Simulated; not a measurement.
Values are calculated unless marked as measured or tabulated.
Species: neutral radon. Configuration: [Rn]. Code: a radial shooting solver on a logarithmic mesh with Libxc functionals. Model: non-relativistic Kohn-Sham, exchange-only LDA, spin-polarised, spherical densities, point nucleus; relativity is left out, which matters for an element this heavy.

Normalised radial functions P(r) = r R(r), r in bohr:

r,5p
0.0007894,0.0009
0.00107,0.0016
0.00145,0.0030
0.001965,0.0053
0.002663,0.0095
0.003609,0.0167
0.004892,0.0291
0.00663,0.0494
0.008985,0.0818
0.01218,0.1301
0.0165,0.1960
0.02237,0.2724
0.03031,0.3351
0.04108,0.3355
0.05568,0.2107
0.07546,-0.0635
0.1023,-0.3815
0.1386,-0.4746
0.1878,-0.1128
0.2546,0.4978
0.345,0.6810
0.4676,0.0391
0.6337,-0.8993
0.8588,-1.2553
1.164,-0.8865
1.577,-0.3630
2.138,-0.0841
2.897,-0.0100
3.927,-0.0005
5.322,0.0000
7.212,0.0000

5p: eigenvalue -118.42 eV, 3 radial nodes at r = 0.0711, 0.199, 0.473 bohr, <r> = 0.909 bohr, 90 % of the charge inside 1.30 bohr.

Cost: the calculation behind this took 0.2 s (wall time) on one thread (processor not recorded).
